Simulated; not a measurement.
CH$_{5}$Cl$_{2}$Ga, singlet: at the start structure of a reaction step.

The input file, in.yaml:

```yaml
crystal:
  periodic: [false, false, false]
  atoms:
    - {symbol: Ga, position_ang: [-0.769779, 0.274608, 0.420868]}
    - {symbol: Cl, position_ang: [-1.904242, -1.256281, 1.397462]}
    - {symbol: C, position_ang: [-0.028776, 0.065658, -1.363485]}
    - {symbol: Cl, position_ang: [-0.641428, 2.101177, 1.530293]}
    - {symbol: H, position_ang: [1.382243, -0.985374, 1.557620]}
    - {symbol: H, position_ang: [1.654245, -0.287109, 1.576553]}
    - {symbol: H, position_ang: [0.847966, 0.702039, -1.482076]}
    - {symbol: H, position_ang: [-0.778825, 0.361775, -2.099675]}
    - {symbol: H, position_ang: [0.238596, -0.976492, -1.537560]}
basis:
  gaussian: {orbitals: def2-TZVPP}
hamiltonian: {xc: {name: wB97M-V}}
```

Run by:

```bash
dft run in.yaml --threads 8 --pin off --events-out ev --progress --plain --max-ram 19148MiB
```

Output of the program:

```
Functional definition: wB97M-V
  name "wB97M-V"
  cite "Mardirossian & Head-Gordon, J. Chem. Phys. 144, 214110 (2016) doi:10.1063/1.4952647"
  cite "Becke, J. Chem. Phys. 107, 8554 (1997) doi:10.1063/1.475007"
  cite "Vydrov & Van Voorhis, J. Chem. Phys. 133, 244103 (2010) doi:10.1063/1.3521275"
  # Of w^i u^j: cxij and so on, Table III.
  parameter omega = 0.3/bohr
  parameter cx = 0.15
  parameter cx01 = 1.007
  parameter cx10 = 0.259
  parameter css00 = 0.443
  parameter css04 = -1.437
  parameter css10 = -4.535
  parameter css20 = -3.390
  parameter css43 = 4.278
  parameter cos00 = 1.000
  parameter cos10 = 1.358
  parameter cos20 = 2.924
  parameter cos21 = -8.812
  parameter cos60 = -1.390
  parameter cos61 = 9.142
  parameter b = 6.0
  parameter c = 0.01
  gx(w, u) = 1 - cx + cx01*u + cx10*w
  gss(w, u) = css00 + css04*u^4 + css10*w + css20*w^2 + css43*w^4*u^3
  gos(w, u) = cos00 + cos10*w + (cos20 + cos21*u)*w^2 + (cos60 + cos61*u)*w^6
  exchange = spin_sum(e_x_unif_sr(omega)*gx(b97_w, b97_u_x)) + cx*exact_x_sr(omega) + exact_x_lr(omega)
  correlation = spin_sum(e_c_pw_mod_same_spin*gss(b97_w, b97_u_same))
      + integral(e_c_pw_mod_opposite_spin*gos(b97_w_opposite, b97_u_opposite)) + vv10(b, c)
1498 factors; their error is unknown
307 factors; integrals over basis functions are off by at most 1.9e-5 eV
mean field evaluation 1: about -78536.9100 eV, gradient 4.4e1 eV
mean field evaluation 2: about -78538.1268 eV, gradient 4.2e1 eV
mean field evaluation 4: about -78540.7796 eV, gradient 1.3e0 eV
mean field evaluation 8: about -78540.7872 eV, gradient 2.7e-2 eV
mean field evaluation 16: about -78540.9192 eV, gradient 3.0e-5 eV
mean field -78540.91922086 eV, -2886.3255444196 hartree, gradient 3.1e-5 eV, S^2 0.000000; 0 other end points of the search recorded, 0 dependent functions left out
reference -78540.91926965 eV, -2886.3255462124 hartree; 38, 38 occupied and 195, 195 virtual orbitals, 1498 factors
Total energy: -78540.91926965 eV, -2886.3255462124 hartree
```

Hardware: 8 CPU threads of an Arm Neoverse V1, shared host. Wall time 5.5 s; peak host memory 0.71 GiB.
